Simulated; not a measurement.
Mc, configuration [Rn] 5f14 6d10 7s2 7p3 (a chosen configuration; the ground configuration is not known).

Method: scalar-relativistic Kohn-Sham, exchange-only B88, spin-polarised, spherical densities, finite nucleus; open shells are filled with parallel spins first (spin-orbit coupling, left out, can overturn this in heavy ions); Fermi nuclear charge, rms radius 6.1 fm (estimated from 0.836 A^(1/3) + 0.57 fm); computed with a radial shooting solver on a logarithmic mesh with Libxc functionals.

Energy parts (hartree):
part                    energy
total              -50421.9081
kinetic             68434.4509
electron-nucleus  -135893.0547
Hartree             17750.5449
exchange             -713.8492

Orbitals (lengths in bohr, moments of r in powers of bohr; r(90%) holds 90 % of the orbital's charge):
| orbital | occ. | eigenvalue (hartree) | <r^4> | <r^2> | r(90%) | <1/r> |
|---|---|---|---|---|---|---|
| 1s up | 1 | -7602.191 | 5.217e-08 | 0.0001275 | 0.0179 | 201.2 |
| 1s down | 1 | -7602.190 | 5.217e-08 | 0.0001275 | 0.0179 | 201.2 |
| 2s up | 1 | -1569.067 | 6.220e-06 | 0.001846 | 0.0621 | 47.48 |
| 2s down | 1 | -1569.067 | 6.220e-06 | 0.001846 | 0.0621 | 47.48 |
| 2p up | 3 | -1154.701 | 8.047e-06 | 0.001988 | 0.0662 | 32.57 |
| 2p down | 3 | -1154.701 | 8.047e-06 | 0.001988 | 0.0662 | 32.57 |
| 3s up | 1 | -423.4646 | 0.0002233 | 0.01210 | 0.152 | 16.76 |
| 3s down | 1 | -423.4643 | 0.0002233 | 0.01210 | 0.152 | 16.76 |
| 3p up | 3 | -313.3705 | 0.0003484 | 0.01490 | 0.170 | 12.76 |
| 3p down | 3 | -313.3701 | 0.0003484 | 0.01490 | 0.170 | 12.76 |
| 3d up | 5 | -250.2991 | 0.0002845 | 0.01282 | 0.162 | 11.41 |
| 3d down | 5 | -250.2988 | 0.0002845 | 0.01282 | 0.162 | 11.41 |
| 4s up | 1 | -122.7433 | 0.004150 | 0.05397 | 0.313 | 7.304 |
| 4s down | 1 | -122.7428 | 0.004150 | 0.05397 | 0.313 | 7.304 |
| 4p up | 3 | -87.17281 | 0.007017 | 0.06976 | 0.357 | 5.822 |
| 4p down | 3 | -87.17229 | 0.007016 | 0.06976 | 0.357 | 5.822 |
| 4d up | 5 | -63.21263 | 0.008563 | 0.07539 | 0.377 | 5.189 |
| 4d down | 5 | -63.21211 | 0.008563 | 0.07539 | 0.377 | 5.189 |
| 4f up | 7 | -41.47973 | 0.007644 | 0.06765 | 0.368 | 4.818 |
| 4f down | 7 | -41.47923 | 0.007644 | 0.06765 | 0.368 | 4.818 |
| 5s up | 1 | -32.81215 | 0.05867 | 0.2060 | 0.603 | 3.471 |
| 5s down | 1 | -32.81122 | 0.05867 | 0.2060 | 0.603 | 3.471 |
| 5p up | 3 | -20.88636 | 0.1105 | 0.2808 | 0.707 | 2.797 |
| 5p down | 3 | -20.88550 | 0.1105 | 0.2808 | 0.707 | 2.797 |
| 5d up | 5 | -12.06547 | 0.1859 | 0.3577 | 0.808 | 2.394 |
| 5d down | 5 | -12.06433 | 0.1859 | 0.3577 | 0.808 | 2.394 |
| 5f up | 7 | -4.06177 | 0.4020 | 0.4975 | 0.980 | 1.973 |
| 5f down | 7 | -4.06019 | 0.4018 | 0.4974 | 0.980 | 1.973 |
| 6s up | 1 | -6.43798 | 0.9479 | 0.8259 | 1.21 | 1.605 |
| 6s down | 1 | -6.43547 | 0.9480 | 0.8260 | 1.21 | 1.605 |
| 6p up | 3 | -3.10903 | 2.414 | 1.298 | 1.53 | 1.229 |
| 6p down | 3 | -3.10698 | 2.397 | 1.295 | 1.53 | 1.229 |
| 6d up | 5 | -0.75926 | 10.44 | 2.521 | 2.20 | 0.8749 |
| 6d down | 5 | -0.74511 | 9.503 | 2.434 | 2.15 | 0.8858 |
| 7s up | 1 | -0.65941 | 35.97 | 4.879 | 3.01 | 0.6166 |
| 7s down | 1 | -0.61099 | 32.16 | 4.630 | 2.92 | 0.6345 |
| 7p up | 3 | -0.15812 | 271.4 | 12.67 | 4.99 | 0.3773 |

The highest occupied level is 7p up at -4.303 eV. The spin density at the nucleus is -241.5 e/bohr^3 (1s -4.5, 2s 2.3, 3s 1.1, 4s 0.0, 5s 1.1, 6s 3.8, 7s -245.3). Spin moment in Bohr magnetons: 3. The electron density at the nucleus is 5.387e+07 e/bohr^3 (large components only). Summed over all electrons, <r^2> = 96.84 bohr^2, which gives a Langevin (diamagnetic) susceptibility term of -76.7 x 10^-6 cm^3/mol. The density falls to 0.001 e/bohr^3 at r = 4.96 bohr.

Timing: the run behind this took 0.5 s (wall time) on one thread (processor not recorded).
